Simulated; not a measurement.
Program: an electronic-structure code. Geometries: PBE0-D4/def2-TZVP. ΔE: electronic, gas phase. CCSD(T)/CBS is the MP2 limit (def2-TZVPP, def2-QZVPP) plus CCSD(T) − MP2 in def2-TZVPP, frozen cores. This one scheme is used for every species. Functionals use def2-TZVPP. B3LYP here is the variant with VWN-RPA as its local correlation; programs differ in this. HSE06 is defined as in plane-wave codes. Each species was taken in one conformer, which may not be the lowest.

Consider the formal exchange of groups at the Al–Al bond: `[CH3][AlH][AlH][F]` + `N=CO` → `N=[C](O)[AlH][F]` + `[CH3][AlH2]`.

```
             level  ΔE (kJ/mol)  difference from CCSD(T)/CBS
       LDA (SPW92)         25.9                          7.8
            PBE-D4         26.3                          8.2
         revPBE-D4         21.7                          3.6
           BLYP-D4         10.6                         -7.5
         r2SCAN-D4         17.7                         -0.4
            B97M-V          6.3                        -11.8
          B3LYP-D4         14.7                         -3.4
        r2SCANh-D4         19.0                          0.9
        r2SCAN0-D4         21.0                          2.9
          HSE06-D4         28.7                         10.6
          BHLYP-D4         18.0                         -0.1
      CAM-B3LYP-D4         13.6                         -4.5
           ωB97X-V         18.6                          0.5
           ωB97M-V          7.2                        -10.9
            B2PLYP         14.6                         -3.5
          PBE-QIDH         23.7                          5.6
               PBE         28.4                         10.3
            revPBE         29.0                         10.9
              BLYP         15.8                         -2.3
            r2SCAN         18.1                          0.0
              PBE0         30.3                         12.2
             B3LYP         18.1                          0.0
           r2SCANh         19.4                          1.3
           r2SCAN0         21.4                          3.3
             HSE06         30.2                         12.1
             BHLYP         19.6                          1.5
         CAM-B3LYP         15.1                         -3.0
RPA@PBE/def2-TZVPP         17.3                         -0.8
       HF/def2-SVP         18.5                          0.4
      MP2/def2-SVP          5.5                        -12.6
     CCSD/def2-SVP         14.5                         -3.6
     HF/def2-TZVPP         24.1                          6.0
SCS-MP2/def2-TZVPP         12.4                         -5.7
   CCSD/def2-TZVPP         20.2                          2.1
CCSD(T)/def2-TZVPP         18.1                          0.0
     HF/def2-QZVPP         24.1                          6.0
    MP2/def2-QZVPP         10.3                         -7.8
SCS-MP2/def2-QZVPP         12.3                         -5.8
      HF/CBS(def2)         24.1                          6.0
     MP2/CBS(def2)         10.4                         -7.7
       CCSD(T)/CBS         18.1                            0
```

Largest T1 diagnostic among the species: 0.015.

At CCSD(T), def2-SVP lies −5.3 kJ/mol from the extrapolated value and def2-TZVPP −0.1 kJ/mol. Leaving LDA and LC-ωPBE aside and taking each functional with its dispersion term where it has one, the values spread over 22.5 kJ/mol, from B97M-V to HSE06-D4.

CCSD(T)/CBS has its own doubt, a few kJ/mol and more with outer-core shells, so smaller differences from it don't rank the levels.

Wall-clock times of runs on species here (6 to 9 atoms): HSE06-D4/def2-TZVPP single point, 1.6 s; PBE-D4/def2-TZVPP single point (4 runs), 0.9 to 3.2 s each; LC-wPBE/def2-TZVPP single point (3 runs), 0.9 to 3.4 s each; r2SCANh-D4/def2-TZVPP single point (4 runs), 1.6 to 7 s each; PBE0-D4/def2-TZVP relaxation (4 runs), 4.3 s to 5.3 min each; CCSD(T)/def2-QZVPP single point (2 runs), 6.2 to 9.2 min each. They ran on 2 threads of various AMD EPYC and Arm Neoverse processors (where recorded). Some hosts were shared, so the times are rough. The program was a development build.
